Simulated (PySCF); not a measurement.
Se(Cl)(Et) (C2H5ClSe), SMILES CC[Se]Cl. Atoms are numbered in the order given.

```xyz
9

Se    -0.1958     0.0637     0.7989
Cl     1.3134     1.0563    -0.4289
C     -0.5807    -1.3784    -0.4415
C     -1.2017    -0.9157    -1.7502
H     -1.2624    -2.0287     0.1338
H      0.3544    -1.9357    -0.5979
H     -0.5267    -0.2181    -2.2680
H     -2.1585    -0.4009    -1.5749
H     -1.3825    -1.7765    -2.4144
```
Charge 0, spin multiplicity 1.

Geometry optimised at ωB97X-D3(BJ)/def2-SVP. The values are those of a single conformer.

Two levels are set side by side: PBE/pcSseg-1 (PySCF) and KT2/pcSseg-1 (PySCF). GIAO shifts against HCl (³⁵Cl), Me2Se (⁷⁷Se), TMS (¹H), TMS (¹³C) at the same level; non-relativistic, no solvent, atoms listed together averaged. Without spin–orbit terms, shifts of atoms bonded to Cl or Br come out too high at both levels. Differences are taken from unrounded values.

| quantity | KT2 | PBE | PBE minus KT2 |
|---|---|---|---|
| δ(⁷⁷Se) of Se1 (ppm) | 1263.3 | 1294.7 | 31.4 |
| δ(³⁵Cl) of Cl2 (ppm) | -54.8 | -43.8 | 11.0 |
| δ(¹³C) of C3 (ppm) | 45.3 | 46.6 | 1.3 |
| δ(¹³C) of C4 (ppm) | 19.8 | 19.2 | -0.5 |

Rough cost on one machine, each run with all the roots and properties that it gave: KT2 against PBE within a factor of 2.
